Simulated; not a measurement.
Li I, 3 electrons, occupied as [He] 2s1. All-electron calculation, Dirac Kohn-Sham, exchange-only LDA, spin-unpolarised, spherical densities, finite nucleus; Fermi nuclear charge, rms radius 2.444 fm. Program: a radial shooting solver on a logarithmic mesh with Libxc functionals.

Normalised radial functions P(r) = r R(r) (large component), r in bohr:

```
   r/bohr * 1s1/2, o 2p1/2, + 2p3/2 (the largest magnitude, 1.17, reaches the edge; | marks zero, & curves that meet)
  0.04661 &                *
  0.06574 &                      *
  0.09199 &                             *
   0.1298 &                                     *
    0.183 &                                             *
   0.2561 |&                                                  *
   0.3613 | &                                                    *
   0.5096 |  &                                                *
   0.7132 |   &                                      *
    1.006 |     &                      *
    1.419 |        &     *
    1.986 |     *      &
    2.801 |*              &
    3.951 *                 &
    5.529 *                 &
    7.799 *            &
       11 *       &
    15.39 *  &
    21.71 *&
```

1s1/2: eigenvalue -49.545 eV, 0 radial nodes, <r> = 0.591 bohr, 90 % of the charge inside 1.07 bohr. 2p1/2 (empty): eigenvalue -0.539 eV, 0 radial nodes, <r> = 5.86 bohr, 90 % of the charge inside 9.87 bohr. 2p3/2 (empty): eigenvalue -0.539 eV, 0 radial nodes, <r> = 5.86 bohr, 90 % of the charge inside 9.87 bohr.

Time and hardware: the calculation behind this took 0.05 s of wall time on one thread (processor not recorded).
